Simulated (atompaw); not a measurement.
## PBE PAW (atompaw) dataset for Pd (Z = 46), scalar-relativistic all-electron reference.

atompaw 4.2.0.5 was run on this input:

```
Pd 46
GGA-PBE scalarrelativistic loggrid 1500 logderivrange -2 5 176
5 5 4 0 0 0
5 0 1
5 1 0
4 2 9
0 0 0
c
c
c
c
v
c
c
c
v
c
v
2
3.00 2.20 2.35 2.85
y
3.1
n
y
1.8
n
y
0.05
n
custom polynom2 7 10 vanderbiltortho gaussian
3 0 vpsmatchnc
3.00
2.25
3.00
3.00
1.80
3.00
PWSCFOUT
UPFDX 0.0125d0 UPFXMIN -7.d0 UPFZMESH 46.d0
END
```

Command:

```bash
atompaw < Pd.input > Pd.log
```

Output (summary file):

```
Completed calculations for Pd (AE)

 Exchange-correlation type: GGA, Perdew-Burke-Ernzerhof

 Radial integration grid is logarithmic
 r0 =   1.8796965E-04 h =   8.6466038E-03   n =      1500 rmax =   8.0000000E+01

 Scalar relativistic calculation

 AEatom converged in  31 iterations
   nz     =  46.00
   delta  =       7.835976667995E-16

 All Electron Orbital energies:
  n  l      occupancy      energy
  1  0      2.0000000E+00 -1.7764457E+03
  2  0      2.0000000E+00 -2.5958478E+02
  3  0      2.0000000E+00 -4.7009773E+01
  4  0      2.0000000E+00 -6.5205966E+00
  5  0      1.0000000E+00 -3.2007277E-01
  2  1      6.0000000E+00 -2.3275245E+02
  3  1      6.0000000E+00 -3.8190349E+01
  4  1      6.0000000E+00 -4.0033581E+00
  5  1      0.0000000E+00 -5.8214551E-02
  3  2      1.0000000E+01 -2.4185168E+01
  4  2      9.0000000E+00 -4.9151318E-01

 Total energy
   Total                    :   -10091.67257732642429

 ---
 Completed calculations for Pd (SC)

 Exchange-correlation type: GGA, Perdew-Burke-Ernzerhof

 Radial integration grid is logarithmic
 r0 =   1.8796965E-04 h =   8.6466038E-03   n =      1500 rmax =   8.0000000E+01

 Scalar relativistic calculation

 SCatom converged in   3 iterations
   nz     =  46.00
   delta  =       4.946210762790E-17

 Valence Electron Orbital energies:
  n  l      occupancy      energy
   5  0      1.0000000E+00 -3.2007277E-01
   5  1      0.0000000E+00 -5.8214551E-02
   4  2      9.0000000E+00 -4.9151318E-01

 Total energy
   Total                    :   -10091.67257733661609
   Valence                  :     -330.68800511329664

 PAW parameters:
       lmax =            2
         rc =    3.0189343219928033
        irc =         1121
   rc_shape =    2.2113505182190889
    rc_vloc =    2.3697440044181373
    rc_core =    2.8662970136003296
   Vloc: VPS match (norm-conservation) with l= 3;e=   0.0000E+00
   Projector type: improved polynomial pseudization + Vanderbilt ortho.
   Gaussian compensation charge shape with gausstol =   1.0000E-04

 Number of basis functions     6
 No.   n  nodes  l      Energy         Cp coeff         Occ
  1    5    4    0   -0.3200728E+00  0.2991685E+02  0.1000000E+01
  2  999    5    0    0.3100000E+01  0.2704006E+01  0.0000000E+00
  3    5    3    1   -0.5821455E-01  0.4033180E+02  0.0000000E+00
  4  999    4    1    0.1800000E+01  0.6851630E-02  0.0000000E+00
  5    4    1    2   -0.4915132E+00 -0.1305201E+02  0.9000000E+01
  6  999    2    2    0.5000000E-01  0.3635747E+01  0.0000000E+00

 Eigenvalues of overlap operator (in the basis of projectors):
    1        4.73357448E-03
    2        1.03764276E-01
    3        2.72454903E-01
    4        8.69514732E+01
    5        3.00466644E+02
    6        4.26555397E+06

 Orbital leakage outside PAW augmentation regions
   orb  is_core?  %out_of_sphere
   1 0    T           0.00
   2 0    T           0.00
   3 0    T           0.00
   4 0    T           0.00
   5 0    F          50.04
   2 1    T          -0.00
   3 1    T           0.00
   4 1    T           0.04
   5 1    F          84.69
   3 2    T           0.00
   4 2    F           4.29

 Summary of PAW energies
   Total valence energy     :   -330.68800818975615
   Smooth energy            :     31.02583640024292
   One center               :   -361.71384458999904
   Smooth kinetic           :     24.11535129854641
   Vloc energy              :     -7.37667597713900
   Smooth exch-corr         :     -5.49769820564156
   One-center xc            :   -281.96809940246686
```

Note: ghost states, extra bound levels that the all-electron valence spectrum of the same l lacks: s at -132.4 eV, p at -4.2 eV. A true bound ghost makes a file unfit for plane-wave use.

The run took about 3.7 s on one core of a shared server CPU.
